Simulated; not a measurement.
Energy difference R1 → 2 P1, each structure at its B3LYP-D3(BJ)/def2-TZVP stationary point, reached from a drawn start (curvature not checked).
R1, H8O2Si2 (SMILES O.[SiH3]O[SiH3]) (charge 0, multiplicity 1):
```csv
atom,x (Å),y (Å),z (Å)
Si,1.4805,0.0755,-0.6671
O,-0.1136,0.1078,-0.2278
Si,-1.6180,0.0727,-0.9056
H,1.6123,0.6129,-2.0418
H,2.2323,0.9230,0.2793
H,1.9823,-1.3130,-0.6266
H,-2.5786,0.5153,0.1250
H,-1.9438,-1.3014,-1.3466
H,-1.6593,0.9861,-2.0702
O,0.2483,-0.5925,2.6194
H,0.4063,0.2164,3.1159
H,-0.0487,-0.3027,1.7462
```
P1, H4OSi (SMILES O[SiH3]) (charge 0, multiplicity 1, Z-matrix in Å and degrees):
```
Si
O 1 1.6534
H 2 0.9587 1 118.61
H 1 1.4799 2 109.46 3 120.46
H 1 1.4799 4 108.83 2 -119.60
H 1 1.4846 4 109.30 5 -119.30
```

P less R. No zero-point or thermal terms. One arrangement of each flexible species, with no search for the lowest. No counterpoise correction.

Correlated levels freeze the cores.

Programs: an electronic-structure code with Gaussian orbitals. Each number belongs to the level named beside it.

Total energies in hartree:

```
structure  PBE/def2-TZVPPD  r2SCAN/def2-TZVPPD  CCSD(T)/aug-cc-pV(T+d)Z
---------  ---------------  ------------------  -----------------------
R1             -733.925036         -734.275548              -733.284843
P1             -366.956915         -367.131258              -366.634367
```

Q: Work out the reaction energy at each level in kcal/mol (1 hartree = 627.50947 kcal/mol), and say how far PBE/def2-TZVPPD lies from CCSD(T)/aug-cc-pV(T+d)Z.

A: 
- PBE/def2-TZVPPD: 2 × (-366.956915) − (-733.925036) = 0.011206 hartree = 7.03 kcal/mol
- r2SCAN/def2-TZVPPD: 2 × (-367.131258) − (-734.275548) = 0.013032 hartree = 8.18 kcal/mol
- CCSD(T)/aug-cc-pV(T+d)Z: 2 × (-366.634367) − (-733.284843) = 0.016109 hartree = 10.11 kcal/mol
PBE/def2-TZVPPD less CCSD(T)/aug-cc-pV(T+d)Z: -3.08 kcal/mol. CCSD(T)/aug-cc-pV(T+d)Z is the level counted from, the highest shown, and no exact or measured value.
